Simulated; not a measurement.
Consider the ligand exchange at the In–C bond: `ClC[CH2][InH2]` + `N=C=O` → `O=C=[N][InH2]` + `CCCl`.

Isolated molecules relaxed with PBE0-D4/def2-TZVP; ΔE leaves out vibrations. CBS: MP2 limit from def2 TZ/QZ plus the TZ coupled-cluster correction, frozen cores. This one scheme is used for every species. def2 core potentials past Kr. For In outer-core shells are correlated without core-valence functions, which leaves a few kJ/mol of doubt a bond. One conformer a species, not always the lowest. Close contacts that the SMILES don't draw, and that count in the energies: In···Cl 2.94 Å in `ClC[CH2][InH2]`.

```json
{"species": "`ClC[CH2][InH2]`", "CCSD(T)/CBS(def2) energy (Eh)": "-729.28053"}
{"species": "`N=C=O`", "CCSD(T)/CBS(def2) energy (Eh)": "-168.51995"}
{"species": "`O=C=[N][InH2]`", "CCSD(T)/CBS(def2) energy (Eh)": "-358.93890"}
{"species": "`CCCl`", "CCSD(T)/CBS(def2) energy (Eh)": "-538.89655"}
```

(1) Work out ΔE.

(2) What do rigid-rotor, harmonic-oscillator terms from PBE0-D4/def2-TZVP frequencies (298.15 K, 1 bar) make of the CCSD(T)/CBS value? (Estimate.)

Largest T1 diagnostic among the species: 0.018.

Results:

(1) ΔE = (-358.93890) + (-538.89655) − (-729.28053) − (-168.51995) = -0.03497 Eh = -0.95 eV.

(2) The calculation gave: ΔZPE = +0.07 eV, ΔH = -0.89 eV, ΔS = 17 J/(mol·K), ΔG = -0.94 eV.

The D4 term adds +0.07 eV with B3LYP and +0.04 eV with PBE0; it sums over pairs of atoms, weighted by their polarisabilities, and B3LYP, whose exchange is more repulsive, gets the larger term. At CCSD(T), def2-SVP lies −0.05 eV from the extrapolated value and def2-TZVPP −0.04 eV. Leaving LDA and LC-ωPBE aside and taking each functional with its dispersion term where it has one, the values, not all of them listed here, spread over 0.21 eV, from BHLYP-D4 to PBE-D4. LDA lies +0.15 eV from PBE without D4.

B3LYP here is the variant with VWN-RPA as its local correlation; programs differ in this.

Wall times of runs on species here (4 to 10 atoms): CCSD(T)/def2-SVP single point (4 runs), 0.55 to 6 s each; PBE-D4/def2-TZVPP single point (4 runs), 0.7 to 3.2 s each; BHLYP-D4/def2-TZVPP single point (4 runs), 1 to 5.5 s each; LC-wPBE/def2-TZVPP single point (3 runs), 0.85 to 4.3 s each; CCSD(T)/def2-TZVPP single point (4 runs), 3.2 s to 3 min each; PBE0-D4/def2-TZVP vibrational analysis (4 runs), 16 s to 2.5 min each. They ran on 2 to 4 threads of Arm Neoverse V1 or Intel Xeon 6975P-C (where recorded). Some hosts were shared, so the times are rough. The program was a development build.
